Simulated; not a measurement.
Reactions of `[CH3][Al]([OH])[SiH2]F`.

Computed with an electronic-structure code on PBE0-D4/def2-TZVP structures; ΔE is electronic, products minus reactants. CBS: MP2 limit from def2 TZ/QZ plus the TZ coupled-cluster correction, frozen cores. This one scheme is used for every species. DFT in def2-TZVPP. For Ge outer-core shells are correlated without core-valence functions, which leaves a few kJ/mol of doubt a bond. Scalar relativity is left out up to krypton. One conformer a species, not always the lowest.

```
                                                                                     reaction  PBE0-D4 (eV)  ωB97X-V (eV)  CCSD(T)/CBS(def2) (eV)
               `[CH3][Al]([OH])[SiH2]F` + `CN[SiH3]` → `CN([SiH3])[SiH2]F` + `[CH3][AlH][OH]`         -0.76         -0.88                   -0.93
       `[CH3][Al]([OH])[SiH2]F` + `N[SiH2][SiH3]` → `F[SiH2]N[SiH2][SiH3]` + `[CH3][AlH][OH]`         -0.78         -0.89                   -0.93
    `[CH3][Al]([OH])[SiH2]F` + `C=C([SiH3])CCl` → `C=C(CCl)[SiH2]F` + `[CH3][Al]([OH])[SiH3]`         -0.22         -0.21                   -0.21
`[CH3][Al]([OH])[SiH2]F` + `[OH][GeH2][SiH3]` → `F[SiH2][GeH2][SiH3]` + `[CH3][Al]([OH])[OH]`         -1.47         -1.46                   -1.56
                                 `[CH3][Al]([OH])[SiH2]F` + H₂ → `[CH3][AlH][OH]` + `F[SiH3]`         -0.16         -0.27                   -0.26
                 `[CH3][Al]([OH])[SiH2]F` + `NC[SiH3]` → `F[SiH2]NC[SiH3]` + `[CH3][AlH][OH]`         -0.67         -0.78                   -0.79
                         `[CH3][Al]([OH])[SiH2]F` + CH₃OH → `C[O][Al]([CH3])[OH]` + `F[SiH3]`         -1.31         -1.46                   -1.49
         `[CH3][Al]([OH])[SiH2]F` + `CN[SiH](O)O` → `CN([SiH2]F)[SiH](O)O` + `[CH3][AlH][OH]`         -0.71         -0.83                   -0.85
                `[CH3][Al]([OH])[SiH2]F` + `BC(=C)C` → `[CH3][Al]([OH])[SiH3]` + `B/C(C)=C/F`          1.57          1.65                    1.80
                   `[CH3][Al]([OH])[SiH2]F` + `BC(=C)O` → `BC(=C)O[SiH2]F` + `[CH3][AlH][OH]`         -0.91         -1.07                   -1.10
```

Largest T1 diagnostic: 0.013, for `[CH3][Al]([OH])[SiH3]`.

Wall times of runs on species here (2 to 15 atoms): PBE0-D4/def2-TZVPP single point (24 runs), 0.05 to 15 s each on 2 to 4 threads, plus one NVIDIA H100 GPU for 2 of the runs; wB97X-V/def2-TZVPP single point (24 runs), 0.15 to 32 s each on 2 to 4 threads, plus one NVIDIA H100 GPU for 2 of the runs; CCSD(T)/def2-TZVPP single point (24 runs), 0.1 s to 4.5 min each on 2 to 4 threads, plus one NVIDIA H100 GPU for 3 of the runs; PBE0-D4/def2-TZVP vibrational analysis (14 runs), 0.15 s to 6.5 min each on 2 to 4 threads. They ran on various AMD EPYC, Arm Neoverse and Intel Xeon processors (where recorded). Some hosts and some GPUs were shared, so the times are rough. The program was a development build.
